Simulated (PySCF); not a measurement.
**How the method moves the HOMO and LUMO of `BBC1C=C1`**

C₃H₆B₂.
Z-matrix (Å and degrees, PBE0-D3(BJ)/def2-SVP geometry), rows numbered from 1:
```
B 
B   1  1.6558
C   2  1.5487  1  128.68
C   3  1.5367  2  120.14  1   150.49
C   4  1.2829  3   65.34  2   105.69
H   1  1.2140  2  122.26  3   -91.47
H   1  1.2143  2  122.18  3    91.88
H   2  1.2221  1  115.38  3   179.90
H   3  1.1023  2  118.40  1    -0.39
H   4  1.0855  3  142.02  5   179.01
H   5  1.0855  3  141.92  4  -178.54
```

Basis pcSseg-2 throughout (PySCF), one geometry. The structure is a single PBE0-D3(BJ)/def2-SVP conformer in the gas phase; no vibrational or solvent corrections.

**Question.** How do the orbital energies, the gap and the dipole change with the method?

**Answer.** 
```
   method                    kind  HOMO (eV)  LUMO (eV)  gap (eV)  μ (D)  SCF cycles
    B97-2           global hybrid      -6.93      -1.44      5.49   1.59          13
     PBE0           global hybrid      -7.18      -1.47      5.72   1.60          13
 mPW1PW91           global hybrid      -7.21      -1.46      5.75   1.59          13
BHandHLYP           global hybrid      -8.20      -0.46      7.74   1.47          12
CAM-B3LYP  range-separated hybrid      -8.54      -0.40      8.14   1.52          12
  wB97X-D  range-separated hybrid      -9.03       0.43      9.46   1.53          13
  LC-wPBE  range-separated hybrid      -9.92       0.81     10.72   1.49          13
```

The HOMO spans 2.99 eV, from B97-2 down to LC-wPBE, and the gap runs from 5.49 eV (B97-2) to 10.72 eV (LC-wPBE). Over the methods B97-2 (21 %), PBE0 (25 %), mPW1PW91 (25 %), BHandHLYP (50 %), a straight line through the gap against the share of exact exchange rises by 0.79 eV for each 10 % (correlation coefficient 0.999). The dipole ranges from 1.47 D (BHandHLYP) to 1.60 D (PBE0). This basis has no diffuse functions.

Wall times with 11 atoms in the input: BHandHLYP/pcSseg-2 NMR shielding, 22 s; mPW1PW91/pcSseg-2 NMR shielding, 22 s; B97-2/pcSseg-2 NMR shielding, 23 s; PBE0/pcSseg-2 NMR shielding, 23 s; wB97X-D/pcSseg-2 NMR shielding, 30 s; CAM-B3LYP/pcSseg-2 NMR shielding, 31 s; LC-wPBE/pcSseg-2 NMR shielding, 38 s. They ran on one thread of Arm Neoverse V2. The times give a sense of scale, and aren't a controlled comparison. The hosts were shared, so the times are rough.
